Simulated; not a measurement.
Consider the redistribution: `FC[SiH2][ZnH]` + `F[SiH2]O[SiH3]` → `[SiH3][O][ZnH]` + `FC[SiH2][SiH2]F`.

Program: an electronic-structure code. Geometries: PBE0-D4/def2-TZVP. ΔE: electronic, gas phase. CBS: MP2 limit from def2 TZ/QZ plus the TZ coupled-cluster correction, frozen cores. DFT in def2-TZVPP. Scalar relativity is left out up to krypton. One conformer a species, not always the lowest.

CCSD(T)/CBS gives +82.6 kJ/mol.

Another level gave +80.1 kJ/mol. Which?
A. HF/def2-TZVPP
B. CCSD/def2-TZVPP
C. BLYP-D4/def2-TZVPP
D. PBE/def2-TZVPP

C. BLYP-D4 80.1, HF/def2-TZVPP 96.6, PBE 75.6, CCSD/def2-TZVPP 84.1 kJ/mol.

Largest T1 diagnostic among the species: 0.016.

Leaving LDA and LC-ωPBE aside and taking each functional with its dispersion term where it has one, the values, not all of them listed here, spread over 16.9 kJ/mol, from revPBE-D4 to BHLYP-D4. At CCSD(T), def2-SVP lies −13.4 kJ/mol from the extrapolated value and def2-TZVPP −0.4 kJ/mol. In def2-TZVPP, CCSD(T) changes the Hartree–Fock value by −14.4 kJ/mol (the triples alone add −1.9 kJ/mol) and MP2 changes it by −13.6 kJ/mol.

CCSD(T)/CBS has its own doubt, a few kJ/mol, so smaller differences from it don't rank the levels.

Wall times of runs on species here (7 to 11 atoms): revPBE-D4/def2-TZVPP single point (4 runs), 0.95 to 3.5 s each; CCSD(T)/def2-TZVPP single point (2 runs), 67 s to 4.9 min each. They ran on 2 to 4 threads of Arm Neoverse N1 or Arm Neoverse V2 (where recorded). Some hosts were shared, so the times are rough. The program was a development build.
